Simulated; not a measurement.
Results of a calculation; reference values are marked as such.
Species: Hf2+. Configuration: [Xe] 4f14 5d2. Level of theory: scalar-relativistic Kohn-Sham, BLYP, spin-unpolarised, spherical densities, finite nucleus; Fermi nuclear charge, rms radius 5.347 fm (a radial shooting solver on a logarithmic mesh with Libxc functionals).

Local quantities along the radius. ELF = 1/(1 + alpha^2) is the electron localisation function; alpha = (tau - tau_W)/tau_unif compares the Pauli kinetic energy density with that of the uniform gas; s = |grad rho|/(2 (3 pi^2)^(1/3) rho^(4/3)) is the reduced gradient. tau is taken from the large components.

r (bohr),ELF,alpha,s
0.001677,0.999,0.02655,0.6958
0.002255,0.999,0.03006,0.6336
0.003031,0.999,0.03584,0.5949
0.004076,0.998,0.04562,0.5771
0.005436,0.996,0.06247,0.5790
0.007308,0.991,0.09560,0.6012
0.009826,0.973,0.1660,0.6439
0.01321,0.902,0.3303,0.6993
0.01762,0.673,0.6972,0.7251
0.02369,0.378,1.282,0.6161
0.03185,0.365,1.318,0.3728
0.04282,0.609,0.8016,0.2816
0.05711,0.743,0.5883,0.3694
0.07679,0.589,0.8351,0.4830
0.1032,0.344,1.381,0.3640
0.1388,0.556,0.8927,0.2138
0.1851,0.727,0.6135,0.3732
0.2489,0.405,1.211,0.5393
0.3346,0.347,1.371,0.1891
0.4499,0.701,0.6535,0.2616
0.6049,0.604,0.8095,0.5002
0.8068,0.351,1.359,0.5740
1.085,0.468,1.067,0.5151
1.458,0.578,0.8550,0.7426
1.961,0.322,1.450,1.197
2.615,0.078,3.433,1.781
3.516,0.019,7.103,2.808
4.727,0.003,17.53,6.021
6.355,0.000,81.34,18.19

On this mesh the ELF has minima near r = 0.028, 0.10, 0.29, 0.81 bohr, which separate the shells, and maxima near 0.057 (0.74), 0.19 (0.73), 0.52 (0.70), 1.5 (0.58).

The run behind this took 0.17 s of wall time on one thread (processor not recorded).
